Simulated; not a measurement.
Several starts with the same atoms were relaxed. C2H4FSi (charge -1). Multiplicity 1 throughout.

A. [CH2-]C(F)=[SiH2]
B. C/C=[Si-]\F
C. F[Si@H]1[CH-]C1
D. C=[SiH][CH-]F
E. F[C@@H]1C[SiH-]1
F. C/[C-]=[SiH]/F
G. [H]/[Si-]=C\CF
H. C=C[SiH-]F

Which start leads to the lowest structure found with B3LYP (VWN5)-D3(BJ)/def2-TZVPD, restricted?

B (final structure: same bonds; Cs).

|  | first stationary point | final structure | point group | ΔE (kcal/mol) |
|---|---|---|---|---|
| A | minimum | same bonds | C1 | 42.2 |
| B | first-order saddle (Cs; mode on H; against the end: another conformation, H–C–C–Si torsions 60/180° against 0/120°) | same bonds | Cs | 0.0 |
| C | minimum | same bonds | C1 | 33.0 |
| D | first-order saddle (Cs; mode on H/C; against the end: another conformation or arrangement) | same bonds | C1 | 67.5 |
| E | minimum | same bonds | C1 | 48.6 |
| F | minimum | same bonds, stereoisomer C/[C-]=[SiH]\F | Cs | 39.6 |
| G | minimum | same bonds | C1 | 45.0 |
| H | minimum | same bonds | C1 | 2.7 |

A symmetric start tends to keep its symmetry and may stop on a saddle point; such points were followed down their imaginary modes. ΔE is the electronic energy of the final structure above the lowest one found. Bonds are judged by distance (1.2 times the sum of covalent radii, 1.32 for bridging hydrogen, 1.5 where pieces are held stiffly; atoms across a flat four-ring of two O, N, S or halogen bridges, and doubly bridged s-block atoms, are not joined). These are local relaxations, not a global search. Each isomer stands in the conformation that its start led to.
A, H: The run left the plane of its flat start without a push: numerical noise or an electronic solution of lower symmetry broke it.
